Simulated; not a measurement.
`[SiH3][GeH2][GaH2]` + `OCC(F)(F)F` → `FC(F)(F)C[O][GaH2]` + `[SiH3][GeH3]` at 400 K and 1 bar (cleavage of the Ga–Ge bond).

Computed with an electronic-structure code on PBE0-D4/def2-TZVP structures; ΔE is electronic, products minus reactants. CBS: MP2 limit from def2 TZ/QZ plus the TZ coupled-cluster correction, frozen cores. For Ga, Ge outer-core shells are correlated without core-valence functions, which leaves a few kJ/mol of doubt a bond. Scalar relativity is left out up to krypton. Each species was taken in one conformer, which may not be the lowest.

| species | CCSD(T)/CBS energy (Eh) | H − E (kJ/mol) | S (J/(mol·K)) |
| --- | --- | --- | --- |
| `[SiH3][GeH2][GaH2]` | -4293.32361 | 177.4 | 419.4 |
| `OCC(F)(F)F` | -452.45922 | 180.2 | 349.6 |
| `FC(F)(F)C[O][GaH2]` | -2377.01253 | 198.1 | 423.6 |
| `[SiH3][GeH3]` | -2368.78170 | 150.2 | 319.5 |

H − E and S are ideal-gas, rigid-rotor, harmonic terms from PBE0-D4/def2-TZVP, for one conformer and one mirror image of each species. 1 Eh = 2625.50 kJ/mol, R = 8.31446 J/(mol·K).

Question: By hand: ΔE, ΔH, ΔS and ΔG.

Answer: ΔE = (-2377.01253) + (-2368.78170) − (-4293.32361) − (-452.45922) = -0.01140 Eh = -29.9 kJ/mol. Δ(H − E) = 198.1 + 150.2 − 177.4 − 180.2 = -9.3, so ΔH = -39.2 kJ/mol. ΔS = 423.6 + 319.5 − 419.4 − 349.6 = -25.9 J/(mol·K). ΔG = -39.2 − 400 × (-25.9)/1000 = -28.8 kJ/mol.

Question: By hand: the equilibrium constant, and the temperature at which ΔG would vanish if ΔH and ΔS stayed fixed.

Answer: log₁₀ K = −ΔG/(RT ln 10) = 3.8. ΔG = 0 at ΔH/ΔS = 1514 K.

ΔH outweighs TΔS. A doubt of 5 kJ/mol in ΔE shifts log₁₀ K by 0.7 here. Other conformers and mirror images would add mixing entropy, several J/(mol·K) or more a flexible species. Modes under 60 cm⁻¹, often nearly free rotors, make the harmonic entropy too high. These are equilibria of isolated gas molecules and say nothing of rates. Largest T1 diagnostic: 0.014 (customary marks: 0.02 for closed shells, 0.045 for open ones).

Wall times of runs on species here (8 to 11 atoms): PBE0-D4/def2-TZVP relaxation (4 runs), 3.3 s to 2 min each on 2 to 4 threads, plus one NVIDIA H100 GPU for one of the runs; PBE0-D4/def2-TZVP vibrational analysis (4 runs), 26 s to 4.6 min each on 2 to 4 threads, plus one NVIDIA H100 GPU for one of the runs. They ran on various AMD EPYC and Arm Neoverse processors (where recorded). Some hosts and some GPUs were shared, so the times are rough. The program was a development build.
